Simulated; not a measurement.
Program: an electronic-structure code.

Input file:

```yaml
crystal:
  lattice:
    - [0.0, 5.43, 5.43]
    - [5.43, 0.0, 5.43]
    - [5.43, 5.43, 0.0]
  atoms:
    - { symbol: Si, position: [0.00914281, -0.00096964, 0.00434942] }
    - { symbol: Si, position: [0.12778002, 0.13069824, 0.12815166] }
    - { symbol: Si, position: [0.00923651, -0.00246696, 0.50260944] }
    - { symbol: Si, position: [0.14404225, 0.12069094, 0.62407261] }
    - { symbol: Si, position: [0.00032612, 0.50138065, 0.00722905] }
    - { symbol: Si, position: [0.12535056, 0.62593942, 0.12817403] }
    - { symbol: Si, position: [0.00506802, 0.5040563, 0.5028088] }
    - { symbol: Si, position: [0.12410821, 0.62505307, 0.63674096] }
    - { symbol: Si, position: [0.50171317, 0.00211225, 0.00536537] }
    - { symbol: Si, position: [0.6266148, 0.12716204, 0.13679204] }
    - { symbol: Si, position: [0.50864343, 0.00606692, 0.49990067] }
    - { symbol: Si, position: [0.62620504, 0.12746671, 0.62364538] }
    - { symbol: Si, position: [0.49826792, 0.50878858, 0.00528119] }
    - { symbol: Si, position: [0.62975181, 0.62817906, 0.12839758] }
    - { symbol: Si, position: [0.49627348, 0.50934454, 0.50266845] }
    - { symbol: Si, position: [0.62054142, 0.64219318, 0.62496508] }
    - { symbol: Ti, position: [0.75590564, 0.2551044, 0.75155126] }
basis:
  ecutwfc: 420.0
kpoints:
  mp_grid: { grid: [2, 2, 2] }
hamiltonian:
  xc: lda
  pseudopotentials: { kind: paw, paw: { folder: soft_1 } }
scf:
  occupations: { method: gaussian, width: 0.02 }
  lower_state_search: "off"
  max_iter: 51
neb:
  images: 3
  f_tol: 0.05
  max_iterations: 8
  order_check: false
  final_atoms:
    - { symbol: Si, position_ang: [-0.00177188, 0.00215842, -0.00099633] }
    - { symbol: Si, position_ang: [0.12260399, 0.13397373, 0.12439657] }
    - { symbol: Si, position_ang: [-0.00640469, 0.01218612, 0.49812616] }
    - { symbol: Si, position_ang: [0.12790422, 0.13398221, 0.61631536] }
    - { symbol: Si, position_ang: [-0.00147338, 0.51470212, -0.00081029] }
    - { symbol: Si, position_ang: [0.11886542, 0.63970052, 0.1170374] }
    - { symbol: Si, position_ang: [0.00369026, 0.51331397, 0.48146261] }
    - { symbol: Si, position_ang: [0.12470006, 0.63815173, 0.61660408] }
    - { symbol: Si, position_ang: [0.49671575, 0.01215663, -0.00454103] }
    - { symbol: Si, position_ang: [0.6161242, 0.13345811, 0.12915714] }
    - { symbol: Si, position_ang: [0.50041867, 0.01100881, 0.50140759] }
    - { symbol: Si, position_ang: [0.62310695, 0.13496168, 0.62499352] }
    - { symbol: Si, position_ang: [0.48281577, 0.51290671, 0.00352067] }
    - { symbol: Si, position_ang: [0.61661947, 0.63807858, 0.12542281] }
    - { symbol: Si, position_ang: [0.4984184, 0.50550767, 0.49892686] }
    - { symbol: Si, position_ang: [0.62048447, 0.63732285, 0.61973893] }
    - { symbol: Ti, position_ang: [0.87002337, 0.38730871, 0.8694899] }
```

Launched with:

```bash
$ dft run input.yaml --threads 1 --pin off --max-ram 3072MiB --backend cpu --events-out ev --progress --plain --runs-dir out
```

Does this input run?

The program refused the input.

```
Error: 17 input errors — fix all and re-run
  1. invalid value for `neb.final_atoms`: atom 0 takes position alone, and under basis.gaussian position_ang alone
  2. invalid value for `neb.final_atoms`: atom 1 takes position alone, and under basis.gaussian position_ang alone
  3. invalid value for `neb.final_atoms`: atom 2 takes position alone, and under basis.gaussian position_ang alone
  4. invalid value for `neb.final_atoms`: atom 3 takes position alone, and under basis.gaussian position_ang alone
  5. invalid value for `neb.final_atoms`: atom 4 takes position alone, and under basis.gaussian position_ang alone
  6. invalid value for `neb.final_atoms`: atom 5 takes position alone, and under basis.gaussian position_ang alone
  7. invalid value for `neb.final_atoms`: atom 6 takes position alone, and under basis.gaussian position_ang alone
[...]
 15. invalid value for `neb.final_atoms`: atom 14 takes position alone, and under basis.gaussian position_ang alone
 16. invalid value for `neb.final_atoms`: atom 15 takes position alone, and under basis.gaussian position_ang alone
 17. invalid value for `neb.final_atoms`: atom 16 takes position alone, and under basis.gaussian position_ang alone
```

Cost: the LDA path search behind this (17 atoms in its input) lasted 0.03 s of wall time on one thread of Arm Neoverse V1. The host was shared, and the program was a development build.
